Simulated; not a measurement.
Consider the formal hydrolysis of a Ge–C bond: `[OH][GeH2][C]1=CN1` + H₂O → `[OH][GeH2][OH]` + `C1=CN1`.

Gas-phase electronic energies from the program, PBE0-D4/def2-TZVP geometries. CCSD(T)/CBS is the MP2 limit (def2-TZVPP, def2-QZVPP) plus CCSD(T) − MP2 in def2-TZVPP, frozen cores. This one scheme is used for every species. Functionals use def2-TZVPP. B3LYP here is the variant with VWN-RPA as its local correlation; programs differ in this. For Ge outer-core shells are correlated without core-valence functions, which leaves a few kJ/mol of doubt a bond. Scalar relativity is left out up to krypton. Each species was taken in one conformer, which may not be the lowest.

```csv
level,ΔE (kcal/mol),difference from CCSD(T)/CBS
PBE-D4,-4.0,0.0
PBE0-D4,-3.9,0.1
B3LYP-D4,-5.1,-1.1
ωB97X-V,-6.0,-2.0
ωB97M-V,-5.6,-1.6
B2PLYP,-5.8,-1.8
PBE,-4.8,-0.8
B3LYP,-6.4,-2.4
MP2/def2-TZVPP,-3.6,0.4
SCS-MP2/def2-TZVPP,-4.7,-0.7
CCSD/def2-TZVPP,-4.8,-0.8
HF/def2-QZVPP,-8.1,-4.1
MP2/def2-QZVPP,-3.5,0.5
HF/CBS(def2),-8.2,-4.2
MP2/CBS(def2),-3.3,0.7
CCSD/CBS(def2),-4.5,-0.5
CCSD(T)/CBS,-4.0,0
```

Largest T1 diagnostic among the species: 0.012.

The D4 term adds +1.4 kcal/mol with B3LYP and +0.8 kcal/mol with PBE0; it sums over pairs of atoms, weighted by their polarisabilities, and B3LYP, whose exchange is more repulsive, gets the larger term. In def2-TZVPP, CCSD(T) changes the Hartree–Fock value by +3.7 kcal/mol (the triples alone add +0.5 kcal/mol) and MP2 changes it by +4.3 kcal/mol.

CCSD(T)/CBS has its own doubt, a few kJ/mol and more with outer-core shells, so smaller differences from it don't rank the levels.

Wall times of runs on species here (3 to 10 atoms): PBE0-D4/def2-TZVPP single point (4 runs), 0.2 to 3.1 s each on 2 to 4 threads; CCSD(T)/def2-QZVPP single point, 1.4 s on 2 threads; MP2/def2-QZVPP single point (3 runs), 4.4 to 28 s each on 2 to 4 threads; PBE0-D4/def2-TZVP vibrational analysis (3 runs), 0.8 to 27 s each on 2 threads. They ran on Arm Neoverse V1 or Arm Neoverse V2 (where recorded). Some hosts were shared, so the times are rough. The program was a development build.
